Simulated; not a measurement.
The table gives one normalised radial function P(r) = r R(r) of Rn+ in [Hg] 6p5 (r in bohr). All-electron calculation, scalar-relativistic Kohn-Sham, LDA (Slater exchange, VWN5 correlation), spin-polarised, spherical densities, finite nucleus; open shells are filled with parallel spins first (spin-orbit coupling, left out, can overturn this in heavy ions); Fermi nuclear charge, rms radius 5.6915 fm; hard spherical wall at 6 bohr. Program: a radial shooting solver on a logarithmic mesh with Libxc functionals.

r	P
0.001622	0.0634
0.001888	0.0693
0.00218	0.0751
0.002518	0.0810
0.002932	0.0870
0.003386	0.0923
0.00391	0.0971
0.004552	0.1011
0.005257	0.1035
0.006071	0.1041
0.007068	0.1020
0.008162	0.0969
0.009426	0.0882
0.01097	0.0743
0.01267	0.0561
0.01464	0.0330
0.01704	0.0033
0.01968	-0.0289
0.02273	-0.0635
0.02646	-0.0996
0.03055	-0.1297
0.03529	-0.1510
0.04108	-0.1583
0.04744	-0.1456
0.05479	-0.1106
0.06378	-0.0494
0.07366	0.0263
0.08507	0.1081
0.09904	0.1827
0.1144	0.2214
0.1321	0.2111
0.1538	0.1376
0.1776	0.0164
0.2051	-0.1280
0.2388	-0.2589
0.2758	-0.3147
0.3185	-0.2717
0.3707	-0.1174
0.4282	0.0955
0.4945	0.3080
0.5757	0.4515
0.6648	0.4529
0.7678	0.3064
0.8938	0.0242
1.032	-0.2959
1.192	-0.5896
1.388	-0.8023
1.603	-0.8794
1.851	-0.8398
2.155	-0.7057
2.489	-0.5361
2.874	-0.3663
3.346	-0.2170
3.864	-0.1164
4.463	-0.0540
5.195	-0.0185
6	0.0000

Which n and l does it have? It may be an empty orbital.

Answer. n = 6, l = 0: the number of nodes gives n - l - 1 = 5, the rise at small r (about r^(l+1), flatter next to the nucleus through relativity) gives l, and the extent must fit the shell. The curve is that of 6s down; the table hardly tells the two spins apart. 6s down: eigenvalue -30.539 eV, 5 radial nodes at r = 0.0173, 0.0702, 0.181, 0.403, 0.904 bohr, <r> = 1.83 bohr, 90 % of the charge inside 2.64 bohr.

Cost: the run behind this took 0.28 s on one thread (processor not recorded).
